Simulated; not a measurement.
Neutral mendelevium, 101 electrons, occupied as [Hg] 5f13 6p5.75 7s2 6d0.25 (fractional occupations, a model configuration).

Calculated with a radial shooting solver on a logarithmic mesh with Libxc functionals: scalar-relativistic Kohn-Sham, exchange-only PBE, spin-polarised, spherical densities, finite nucleus; open shells are filled with parallel spins first (spin-orbit coupling, left out, can overturn this in heavy ions); Fermi nuclear charge, rms radius 5.89 fm (estimated from 0.836 A^(1/3) + 0.57 fm).

Energy parts (eV):
total: -968772.10
kinetic: 1190475.56
electron-nucleus: -2499981.80
Hartree: 355817.38
exchange: -15083.24

Orbitals (lengths in bohr, moments of r in powers of bohr; r(max) is where P^2 peaks):
| orbital | occ. | eigenvalue (eV) | r(max) | <1/r> | <r> |
|---|---|---|---|---|---|
| 1s up | 1 | -146211.7 | 0.006776 | 146.7 | 0.01181 |
| 1s down | 1 | -146211.7 | 0.006776 | 146.7 | 0.01181 |
| 2s up | 1 | -28370.22 | 0.04154 | 34.66 | 0.04950 |
| 2s down | 1 | -28370.21 | 0.04154 | 34.66 | 0.04950 |
| 2p up | 3 | -22697.88 | 0.03660 | 27.27 | 0.04751 |
| 2p down | 3 | -22697.86 | 0.03660 | 27.27 | 0.04751 |
| 3s up | 1 | -7368.215 | 0.1184 | 12.64 | 0.1281 |
| 3s down | 1 | -7368.059 | 0.1184 | 12.64 | 0.1281 |
| 3p up | 3 | -5826.292 | 0.1237 | 10.60 | 0.1346 |
| 3p down | 3 | -5826.125 | 0.1237 | 10.60 | 0.1346 |
| 3d up | 5 | -4676.449 | 0.1016 | 9.713 | 0.1231 |
| 3d down | 5 | -4676.315 | 0.1016 | 9.713 | 0.1231 |
| 4s up | 1 | -1972.788 | 0.2626 | 5.542 | 0.2748 |
| 4s down | 1 | -1972.681 | 0.2626 | 5.542 | 0.2748 |
| 4p up | 3 | -1471.120 | 0.2855 | 4.740 | 0.3003 |
| 4p down | 3 | -1471.029 | 0.2855 | 4.740 | 0.3003 |
| 4d up | 5 | -1032.975 | 0.2879 | 4.273 | 0.3102 |
| 4d down | 5 | -1032.872 | 0.2879 | 4.273 | 0.3102 |
| 4f up | 7 | -592.6961 | 0.2458 | 3.933 | 0.2995 |
| 4f down | 7 | -592.5394 | 0.2458 | 3.933 | 0.2995 |
| 5s up | 1 | -453.9506 | 0.5332 | 2.572 | 0.5561 |
| 5s down | 1 | -453.4668 | 0.5331 | 2.573 | 0.5559 |
| 5p up | 3 | -292.5908 | 0.5983 | 2.176 | 0.6321 |
| 5p down | 3 | -291.9868 | 0.5981 | 2.177 | 0.6319 |
| 5d up | 5 | -141.9510 | 0.6661 | 1.829 | 0.7295 |
| 5d down | 5 | -141.2514 | 0.6658 | 1.830 | 0.7291 |
| 5f up | 7 | -5.8410 | 0.8043 | 1.247 | 1.085 |
| 5f down | 6 | -5.0935 | 0.8038 | 1.244 | 1.090 |
| 6s up | 1 | -62.1563 | 1.117 | 1.083 | 1.228 |
| 6s down | 1 | -61.3895 | 1.118 | 1.082 | 1.229 |
| 6p up | 3 | -25.6107 | 1.372 | 0.8171 | 1.583 |
| 6p down | 2.75 | -24.9693 | 1.373 | 0.8143 | 1.588 |
| 6d up | 0.25 | -0.3715 | 2.406 | 0.3029 | 5.091 |
| 7s up | 1 | -3.9659 | 3.106 | 0.3302 | 3.797 |
| 7s down | 1 | -3.7546 | 3.129 | 0.3268 | 3.835 |

The highest occupied level is 6d up at -0.371 eV. The electron density at the nucleus is 1.496e+07 e/bohr^3 (large components only). Spin moment in Bohr magnetons: 1.5. Summed over all electrons, <r^2> = 95.11 bohr^2, which gives a Langevin (diamagnetic) susceptibility term of -75.3 x 10^-6 cm^3/mol.

Timing: the run behind this took 0.44 s on one thread (processor not recorded).
